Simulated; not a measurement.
## Abstraction of H: C2H8Si2 + OH → C2H7Si2 + H2O

Species: C2H8Si2 `C=C[SiH2][SiH3]`, singlet; OH, doublet; C2H7Si2 `C=C[SiH][SiH3]`, doublet; H2O (water) `O`, singlet. A radical takes H: the energy is the difference in strength between the Si–H bond broken and the O–H bond made.

Shapes, held fixed at every level: PBE0-D4/def2-TZVP. Flexible molecules stand in one conformer, not always the lowest. Programs: an electronic-structure code. The zero-point and thermal change to 298 K, harmonic and unscaled (PBE0-D4/def2-TZVP), is +10.7 kJ/mol.

**Question.** Estimate ΔH(298 K) of this reaction.

**Answer.** B2PLYP/def2-TZVPP gives ΔH(298 K) = -125.2 kJ/mol; the levels span -133.4 to -54.2. The median of the levels is -122.5. No measured value is set beside it here. Spin contamination: C2H7Si2 (⟨S²⟩ up to 0.91). Open shells run unrestricted unless RO is named.

| level | kind | ΔH(298 K) (kJ/mol) |
| --- | --- | --- |
| HF/def2-TZVPP | Hartree–Fock | -54.2 |
| BHLYP-D4/def2-TZVPP | global hybrid | -102.6 |
| PBE0-D4/def2-TZVPP | global hybrid | -133.4 |
| r2SCAN0-D4/def2-TZVPP | global hybrid | -123.5 |
| wB97M-V/def2-TZVPP | range-separated hybrid | -122.5 |
| wB97X-V/def2-TZVPP | range-separated hybrid | -115.9 |
| B2PLYP/def2-TZVPP | double hybrid | -125.2 |

Run times: 32 timed runs behind this (inputs of 2 to 12 atoms) took 0.2 s to 3.8 min of wall time each (median 2.1 s), on 2 to 4 threads of AMD EPYC 7R13 or Intel Xeon 6975P-C (where recorded). Some hosts were shared, and the program was a development build.
